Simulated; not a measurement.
A set of 12 reactions (ligand exchange), with CCSD(T)/CBS values in kJ/mol:

```csv
reaction,ΔE
`[SiH3][SiH2][O][SnH3]` + `O[SiH3]` → `[SiH3][O][SnH3]` + `O[SiH2][SiH3]`,3.3
`[SiH3][O][Mg][N]([SiH3])[SiH3]` + `O[SiH3]` → `[SiH3][O][Mg][O][SiH3]` + `[SiH3]N[SiH3]`,-58.4
`S[SiH2][SiH2]CCl` + HCl → `ClC[SiH2]Cl` + `[SiH3]S`,-100.1
`C=[C]([GaH2])[GaH][F]` + `N=CO` → `O/C=[N]/[GaH2]` + `C=[CH][GaH][F]`,-32.5
`ClB[CH2][SnH3]` + H₂S → `SBCl` + `[CH3][SnH3]`,-45.9
`O[B](F)[InH2]` + HBr → `[Br][InH2]` + `OBF`,-175.3
`OB[SiH2][AlH2]` + `N=CS` → `[AlH2]/[N]=C\S` + `OB[SiH3]`,-80.1
`C[SiH2]C(=O)O` + `OC(F)(F)F` → `C[SiH2]OC(F)(F)F` + `O=CO`,-104.0
`[SiH3]N[SiH2]Cl` + `N[Si](Cl)(Cl)Cl` → `Cl[SiH2]N[Si](Cl)(Cl)Cl` + `N[SiH3]`,6.2
`[GeH3][SeH]` + `CCN[SiH2]Cl` → `CC[N]([GeH3])[SiH2]Cl` + H₂Se,44.7
`[SiH3]N[SiH](Cl)Cl` + `N[SiH](F)F` → `F[SiH](F)N[SiH](Cl)Cl` + `N[SiH3]`,8.4
`CB(Cl)OC(C)=O` + NH₃ → `CB(N)Cl` + `CC(=O)O`,-27.0
```

Program: an electronic-structure code. Geometries: PBE0-D4/def2-TZVP. ΔE: electronic, gas phase. CBS: MP2 limit from def2 TZ/QZ plus the TZ coupled-cluster correction, frozen cores. This one scheme is used for every species. Double bonds are as drawn, so ΔE can hold a change between cis and trans. Functionals use def2-TZVPP. B3LYP here is the variant with VWN-RPA as its local correlation; programs differ in this. def2 core potentials past Kr. For Br, Ga, Ge, In, Mg, Se, Sn outer-core shells are correlated without core-valence functions, which leaves a few kJ/mol of doubt a bond. Scalar relativity is left out up to krypton. One conformer a species, not always the lowest.

(1) Give the mean, mean absolute and largest difference (level minus CCSD(T)/CBS, kJ/mol) for: PBE-D4, r2SCAN-D4, PBE0-D4, B3LYP-D4, ωB97X-V, ωB97M-V, PBE, PBE0, B3LYP, MP2/def2-TZVPP, SCS-MP2/def2-TZVPP, CCSD/def2-TZVPP, MP2/CBS(def2), CCSD/CBS(def2). (An estimate is asked.)

The largest T1 diagnostic in the set is 0.016, for `O=CO` (customary mark 0.02).

CCSD(T)/CBS is a level of theory with its own doubt, and the functionals carry their triple-zeta basis error, so these figures describe this set and don't rank the functionals.

Results:

(1) The calculation gave: 
```
             level  mean  mean absolute  largest
            PBE-D4   4.4            7.8     16.3
         r2SCAN-D4  -0.5            3.1      9.5
           PBE0-D4   2.9            5.3     11.4
          B3LYP-D4  -1.5            3.0     -8.5
           ωB97X-V  -0.8            2.2     -4.4
           ωB97M-V  -1.1            2.7     -6.5
               PBE   4.0            9.1     18.4
              PBE0   2.5            6.6     18.5
             B3LYP  -2.1            6.5     18.3
    MP2/def2-TZVPP  -2.6            2.8     -9.8
SCS-MP2/def2-TZVPP  -3.4            3.4    -10.8
   CCSD/def2-TZVPP  -0.6            1.5      4.1
     MP2/CBS(def2)  -2.9            3.0    -10.5
    CCSD/CBS(def2)  -0.9            1.8     -3.7
```

Wall-clock times of runs on species here (2 to 16 atoms): PBE-D4/def2-TZVPP single point (46 runs), 0.2 to 8 s each on 2 to 4 threads, plus one NVIDIA H100 GPU for 6 of the runs; r2SCAN-D4/def2-TZVPP single point (46 runs), 0.45 to 9.5 s each on 2 to 4 threads, plus one NVIDIA H100 GPU for 6 of the runs; wB97M-V/def2-TZVPP single point (46 runs), 0.7 to 23 s each on 2 to 4 threads, plus one NVIDIA H100 GPU for 6 of the runs; PBE0-D4/def2-TZVP vibrational analysis (38 runs), 1.5 s to 4 min each on 2 to 4 threads, plus one NVIDIA H100 GPU for 3 of the runs. They ran on various AMD EPYC, Arm Neoverse and Intel Xeon processors (where recorded). Some hosts and some GPUs were shared with other jobs. The program was a development build.
